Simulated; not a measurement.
Born–Oppenheimer molecular dynamics of C2H8FNSi (13 atoms, charge 0, multiplicity 1). It starts from a relaxed structure.

These are results of RKS PBE-D4/STO-3G, not measurements.

* ensemble: NVE (Milne-controlled integrator)
* time step: 1 fs
* steps asked: 600
* starting velocities drawn for: 1000 K
* masses: H 2.014 u
* seed: 448137

First frame:

```xyz
13
Properties=species:S:1:pos:R:3
C -1.168 0.967 1.068
Si 0.235 1.101 -0.189
N 1.238 -0.365 -0.362
C 0.504 -1.601 -0.818
F 1.411 -2.524 -1.381
H -1.881 0.170 0.798
H -0.790 0.750 2.081
H -1.731 1.915 1.118
H -0.330 1.374 -1.503
H 1.133 2.173 0.219
H 1.719 -0.606 0.550
H -0.064 -2.119 0.020
H -0.256 -1.270 -1.586
```

**Question.** What does the run give?

**Answer.** The run went to its last step.

```yaml
steps_done: 600
time_covered: 600 fs
mean_temperature_over_the_second_half: 508 K
spread_of_the_potential_energy_over_the_second_half: 11.0 meV per atom
mean_potential_energy_of_the_second_half_above_the_start: 53.8 meV per atom
```

The conserved energy stayed within 0.18 meV per atom of its start (net change 0.053 meV per atom), so the integration is sound. The temperature averaged 0.51 of the 1000 K drawn at the start: a run that starts near a minimum puts about half its kinetic energy into the potential. A run of 0.6 ps of so small a system gives no equilibrium averages. Limits of this set-up: minimal basis.

**Question.** What happens to the structure?

**Answer.** The same pairs are bonded in the first frame and the last. Pairs count as bonded within 1.25 times the sum of covalent radii (0.12 Å more for H–H). This is one draw of velocities; another would differ in detail.

**Question.** How do temperature and energy run in time?

**Answer.** 
| time (fs) | T (K) | potential energy less start (eV) | conserved less start (meV/atom) |
| --- | --- | --- | --- |
| 0.0 | 1000 | 0.000 | 0.00 |
| 30.0 | 564 | 0.619 | -0.07 |
| 60.0 | 299 | 0.996 | -0.03 |
| 90.0 | 370 | 0.897 | 0.00 |
| 120.0 | 572 | 0.608 | -0.01 |
| 150.0 | 525 | 0.676 | -0.02 |
| 180.0 | 332 | 0.950 | 0.00 |
| 210.0 | 497 | 0.715 | 0.02 |
| 240.0 | 609 | 0.557 | 0.03 |
| 270.0 | 599 | 0.570 | 0.01 |
| 300.0 | 566 | 0.617 | 0.02 |
| 330.0 | 401 | 0.851 | -0.04 |
| 360.0 | 422 | 0.821 | -0.05 |
| 390.0 | 535 | 0.662 | -0.01 |
| 420.0 | 453 | 0.778 | 0.04 |
| 450.0 | 613 | 0.549 | -0.04 |
| 480.0 | 351 | 0.922 | -0.04 |
| 510.0 | 569 | 0.612 | -0.13 |
| 540.0 | 695 | 0.432 | -0.07 |
| 570.0 | 587 | 0.588 | 0.04 |
| 600.0 | 470 | 0.754 | 0.05 |

Time of the run: 15 min on 1 thread of Arm Neoverse V2 (shared host), peak memory 0.09 GiB.
